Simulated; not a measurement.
Values are calculated unless marked as measured or tabulated.
Rh I, 45 electrons, occupied as [Kr] 4d8 6s1 (not the ground configuration).

Level of theory: Dirac Kohn-Sham, exchange-only LDA, spin-unpolarised, spherical densities, finite nucleus; open shells fill j = l - 1/2 first; Fermi nuclear charge, rms radius 4.4945 fm (a radial shooting solver on a logarithmic mesh with Libxc functionals).

Energy parts (eV):
part                   energy
total             -129959.849
kinetic            135531.377
electron-nucleus  -314755.555
Hartree             52794.340
exchange            -3530.011

Orbitals (lengths in bohr, moments of r in powers of bohr; r(90%) holds 90 % of the orbital's charge):
| orbital | occ. | eigenvalue (eV) | <r^2> | r(90%) |
|---|---|---|---|---|
| 1s1/2 | 2 | -22997.25 | 0.001441 | 0.0586 |
| 2s1/2 | 2 | -3336.118 | 0.02373 | 0.219 |
| 2p1/2 | 2 | -3091.015 | 0.01779 | 0.197 |
| 2p3/2 | 4 | -2946.643 | 0.01913 | 0.204 |
| 3s1/2 | 2 | -597.8262 | 0.1754 | 0.577 |
| 3p1/2 | 2 | -501.7935 | 0.1713 | 0.579 |
| 3p3/2 | 4 | -476.9552 | 0.1809 | 0.595 |
| 3d3/2 | 4 | -306.2182 | 0.1627 | 0.586 |
| 3d5/2 | 6 | -301.3157 | 0.1656 | 0.591 |
| 4s1/2 | 2 | -85.4483 | 1.091 | 1.43 |
| 4p1/2 | 2 | -56.2097 | 1.293 | 1.58 |
| 4p3/2 | 4 | -52.2632 | 1.373 | 1.62 |
| 4d3/2 | 4 | -9.4090 | 2.979 | 2.53 |
| 4d5/2 | 4 | -9.0099 | 3.077 | 2.57 |
| 5s1/2 | 0 | -6.9319 | 10.64 | 4.56 |
| 5p1/2 | 0 | -2.7940 | 21.34 | 6.67 |
| 5p3/2 | 0 | -2.6088 | 23.17 | 6.96 |
| 6s1/2 | 1 | -0.9668 | 99.43 | 13.6 |

The highest occupied level is 6s1/2 at -0.967 eV. The configuration is held as typed, so some empty levels lie below it. The density falls to 0.001 e/bohr^3 at r = 3.80 bohr. The electron density at the nucleus is 1.205e+05 e/bohr^3. Summed over all electrons, <r^2> = 137.1 bohr^2, which gives a Langevin (diamagnetic) susceptibility term of -109 x 10^-6 cm^3/mol.

The run behind this needed 0.14 s of wall time on one thread (processor not recorded).
